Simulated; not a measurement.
The numbers below are computed, except where a source is named.
Coulomb parameter of the 5f shell of neutral uranium in the model configuration [Rn] 5f1 6d1 7s2 7p2, as a second difference U = [E(n + 0.25) + E(n - 0.25) - 2 E(n)] / (0.25)^2 with all orbitals relaxed. "Bare": the charge of the atom changes with n. "Screened": the 7p shell takes up the change at fixed total charge, which measures U(5f,5f) + U(7p,7p) - 2 U(5f,7p). Code: a radial shooting solver on a logarithmic mesh with Libxc functionals. Model: scalar-relativistic Kohn-Sham, r2SCAN, spin-unpolarised, spherical densities, finite nucleus; meta-GGA in the generalised Kohn-Sham scheme; Fermi nuclear charge, rms radius 5.8571 fm. Estimate both.

Answer. U(bare) = 11.215 eV, U(screened by 7p) = 5.514 eV, against the Slater integral F0(5f,5f) = 18.909 eV with frozen orbitals. The step up makes a negative ion, whose loosely bound charge lowers the bare value.

Timing: 5 timed runs behind this took 0.12 to 0.15 s of wall time each (median 0.15 s), on one thread (processor not recorded).
